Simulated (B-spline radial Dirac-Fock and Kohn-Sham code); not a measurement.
Diagram lines of Md³⁴⁺

System: Md³⁴⁺, configuration [Kr] 4d10 4f14 5s2 5p5.

The computed values come from a radial B-spline solver: ΔSCF Dirac-Fock with Breit, self-energy and vacuum polarisation, finite nucleus, configuration average. A line energy is the difference of two single-hole energies; the list is a selection of electric-dipole transitions between resolved j subshells. The model has no electron correlation.

```
 line  energy (keV)  wavelength (Å)
Kβ2''       143.760        0.086244
  Kβ1       139.987        0.088568
  Kβ3       138.536        0.089496
  Kα1       124.171        0.099850
  Kα2       118.086         0.10499
L2-O1        27.121         0.45714
  Lγ2        26.631         0.46556
  Lγ1        26.399         0.46966
  Lγ5        25.470         0.48679
  Lβ3        22.859         0.54239
  Lβ1        22.567         0.54940
  Lβ4        21.407         0.57918
  Lβ7        21.037         0.58936
  Lβ2        20.387         0.60815
 Lβ15        20.314         0.61033
   Lη        20.013         0.61950
  Lβ6        19.385         0.63957
  Lα1        16.757         0.73990
  Lα2        16.483         0.75220
   Lℓ        13.929         0.89011
```
